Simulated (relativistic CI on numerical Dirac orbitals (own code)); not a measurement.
**Radial parameters of Lr XCIV**

Computed by Dirac-Coulomb-Breit CI, orbitals from a KLI potential per configuration, a model potential for QED, unscaled Slater integrals (own radial code, finite nucleus).

Slater integrals F^k, G^k are unscaled and averaged over j, outside the closed core 1s2; ζ comes from projecting the Hamiltonian with its Breit term on Σ l·s of the shell.

- 2s²2p⁵3s: ζ(2p) = 3.74e+07, G^1(2p,3s) = 241760 cm⁻¹; <r>(2p) = 0.04424, <r^2>(2p) = 0.002446, <r>(3s) = 0.1142, <r^2>(3s) = 0.01506 (bohr units).
- 2s²2p⁵3p: ζ(2p) = 3.7406e+07, F^2(2p,3p) = 602120, G^0(2p,3p) = 266080, G^2(2p,3p) = 270220, ζ(3p) = 1.059e+07 cm⁻¹; <r>(2p) = 0.04425, <r^2>(2p) = 0.002447, <r>(3p) = 0.1166, <r^2>(3p) = 0.01593 (bohr units).
- 2s²2p⁵3d: ζ(2p) = 3.7437e+07, F^2(2p,3d) = 720370, G^1(2p,3d) = 658760, G^3(2p,3d) = 379550, ζ(3d) = 1.2859e+06 cm⁻¹; <r>(2p) = 0.04424, <r^2>(2p) = 0.002447, <r>(3d) = 0.1057, <r^2>(3d) = 0.01288 (bohr units).

Averages of the first 10 configurations, taken without configuration mixing, which lowers the lowest level and can move excited configurations by several eV; other configurations of the list can lie among them:

| Configuration | Parity | States | Average energy above the lowest level (eV) |
| --- | --- | --- | --- |
| 2s²2p⁶ | even | 1 | 2.3 |
| 2s²2p⁵3s | odd | 12 | 18169.7 |
| 2s²2p⁵3p | even | 36 | 19739.9 |
| 2s²2p⁵3d | odd | 60 | 20885.1 |
| 2s2p⁶3s | even | 4 | 23653.9 |
| 2s2p⁶3p | odd | 12 | 25212.4 |
| 2s²2p⁵4s | odd | 12 | 25820.5 |
| 2s2p⁶3d | even | 20 | 26358.7 |
| 2s²2p⁵4p | even | 36 | 26461.6 |
| 2s²2p⁵4d | odd | 60 | 26928.0 |

The calculation behind this took 1.3 s (wall time) on one thread (processor not recorded).
